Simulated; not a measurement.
Total energies of C3H9FMoO3S, SMILES `C[O][Mo]([F])(=[S])([O]C)[O]C`.

Cartesian coordinates in Å:
```
C 2.567 0.020 1.110
O 1.601 0.590 0.275
Mo 0.082 -0.073 -0.544
F -1.824 -0.164 -0.576
S 0.740 -1.500 -1.937
O -0.214 1.484 -1.488
C -1.266 2.316 -1.867
O -0.163 -1.111 0.993
C -1.146 -2.013 1.406
H 3.112 0.817 1.620
H 2.077 -0.624 1.849
H 3.262 -0.583 0.516
H -1.221 2.480 -2.947
H -2.219 1.846 -1.605
H -1.180 3.278 -1.354
H -1.135 -2.078 2.497
H -0.938 -3.002 0.980
H -2.133 -1.682 1.071
```

Charge 0, multiplicity 1. Correlated methods include outer-core shells of Mo, which these sets cover unevenly. Mo takes the def2 core potential. The geometry is a stationary point of PBE0-D4/def2-TZVP. It is one conformer, not always the lowest. Basis def2-TZVPP.

RPA on PBE orbitals: Hartree–Fock energy of these orbitals -908.04037 Eh, correlation -3.45963 Eh (frozen core).

```tsv
functional	energy without D4 (Eh)	D4 term (kJ/mol)
LDA (SPW92)	-907.21667	–
PBE	-911.41038	-48.8
revPBE	-911.87639	-137.1
BLYP	-911.91910	-103.6
r2SCAN	-911.83210	-13.2
B97M-V	-911.83636	–
PBE0	-911.37597	-42.2
B3LYP	-912.06686	-77.8
r2SCANh	-911.76794	-14.1
r2SCAN0	-911.67527	-15.5
HSE06 (plane-wave form)	-911.34752	-39.6
BHLYP	-911.62949	-61.9
CAM-B3LYP	-911.80887	-43.4
LC-ωPBE	-911.62431	–
ωB97X-V	-911.75021	–
ωB97M-V	-911.72494	–
B2PLYP	-911.51042	–
PBE-QIDH	-911.17231	–
```

B3LYP takes the VWN-RPA correlation (the form of Gaussian; ORCA's B3LYP/G). HSE06 is the plane-wave form, built on full-range PBE exchange. The double hybrids freeze the cores in their second-order part.

LC-ωPBE has ω = 0.4 bohr⁻¹.

Wall-clock times of runs on this molecule (18 atoms): LC-wPBE/def2-TZVPP single point, 2.4 s; PBE0-D4/def2-TZVPP single point, 2.4 s; wB97X-V/def2-TZVPP single point, 3.1 s; B97M-V/def2-TZVPP single point, 3.5 s; wB97M-V/def2-TZVPP single point, 4.1 s; PBE0-D4/def2-TZVP relaxation, 28 s. They ran on one NVIDIA H100 GPU, with 4 threads of AMD EPYC 7R13. The hosts and some GPUs were shared, so the times are rough. The program was a development build.
